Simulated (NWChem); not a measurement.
CH$_{7}$AlO$_{3}$; SMILES of its parts O.[CH3][Al]([OH])[OH]

```xyz
12

Al    -0.0243     0.1683    -0.1118
C     -0.0349     2.0819     0.2984
H      0.2100     2.6930    -0.5963
H      0.6926     2.3553     1.0910
H     -1.0408     2.4020     0.6420
O      1.4496    -0.7670    -0.2663
H      2.3278    -0.3590    -0.2927
O     -1.3917    -0.5680    -0.9654
H     -1.3498    -0.8697    -1.8846
O     -0.7007    -0.9691     1.4161
H      0.0501    -1.6036     1.4442
H     -1.3309    -1.3616     0.7441
```
Atoms are numbered in this order, from 1.

Computed with NWChem. Pople sets run with spherical d functions. All runs use the structure optimised with PBE-D3(BJ)/def2-SVP. No frequency run checked for a minimum. Vzz is the largest principal value of the second derivative of the potential at the nucleus (NWChem prints the opposite sign); η is the asymmetry. Non-relativistic.

```
level                  Vzz Al1 (a.u.)  η Al1  Vzz O6 (a.u.)  η O6  Vzz O8 (a.u.)  η O8  Vzz O10 (a.u.)  η O10
---------------------  --------------  -----  -------------  ----  -------------  ----  --------------  -----
Hartree-Fock/6-31G*             0.691   0.54          1.491  0.29          1.477  0.36          -1.344   0.86
Hartree-Fock/def2-SVP           0.709   0.57          1.535  0.28          1.522  0.35          -1.404   0.88
CAM-B3LYP/def2-TZVP                 …   0.56              …  0.25              …  0.38               …   0.87
CAM-B3LYP/def2-SVP              0.652   0.54          1.444  0.28          1.434  0.36          -1.325   0.86
```

### Question
What belongs in the gaps?

### Answer

- CAM-B3LYP/def2-TZVP, Vzz Al1 (a.u.): 0.817
- CAM-B3LYP/def2-TZVP, Vzz O6 (a.u.): 1.410
- CAM-B3LYP/def2-TZVP, Vzz O8 (a.u.): 1.405
- CAM-B3LYP/def2-TZVP, Vzz O10 (a.u.): -1.307
